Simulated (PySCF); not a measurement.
C3F6O. Atoms are numbered in the order given.

```xyz
10

O      0.0000     0.0000     1.9287
C      0.0000     0.0000     0.7247
C      1.3241    -0.0037    -0.0979
F      2.3426    -0.3983     0.6698
F      1.5692     1.2439    -0.5459
F      1.2232    -0.8304    -1.1574
C     -1.3241     0.0037    -0.0979
F     -1.5692    -1.2439    -0.5459
F     -2.3426     0.3983     0.6698
F     -1.2232     0.8304    -1.1574
```
Charge 0, spin multiplicity 1.

Coordinates come from a PBE-D3(BJ)/def2-SVP optimisation.

The numbers are results of PySCF with r2SCAN/def2-SVP, not measurements.

Atomic charges (e):

```csv
atom,IAO,meta-Löwdin
O1,-0.28,-0.29
C2,0.28,0.29
C3,0.76,0.72
F4,-0.25,-0.23
F5,-0.26,-0.24
F6,-0.26,-0.25
C7,0.76,0.72
F8,-0.26,-0.24
F9,-0.25,-0.23
F10,-0.26,-0.25
```

Computed Mayer and Wiberg (Löwdin basis) orders of the bonds:
```csv
bond,Mayer,Wiberg
O1–C2,2.19,2.37
C2–C3,0.83,0.95
C3–F4,1.16,1.35
C3–F5,1.12,1.31
C3–F6,1.12,1.31
C2–C7,0.83,0.95
C7–F8,1.12,1.31
C7–F9,1.16,1.35
C7–F10,1.12,1.31
```
